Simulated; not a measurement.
Input:

Input:
```yaml
crystal:
  periodic: [false, false, false]
  atoms:
    - {symbol: N, position_ang: [-0.00000000, -0.00000000, -1.22416834]}
    - {symbol: C, position_ang: [0.00000000, 0.00000000, 0.00000000]}
    - {symbol: N, position_ang: [0.00000000, 0.00000000, 1.22416834]}
basis:
  gaussian:
    orbitals: def2-TZVP
hamiltonian:
  xc: b3lyp
  dispersion: d3bj
magnetization: {spin_polarized: true, initial_magnetization: 2}
phonons: {temperatures: {t_min: 298.15, t_max: 298.15, t_step: 100}}
```

Question: What final total energy does it print?

Answer: -147.55188 Eh (B3LYP-D3(BJ)/def2-TZVP). The basis has 93 functions.
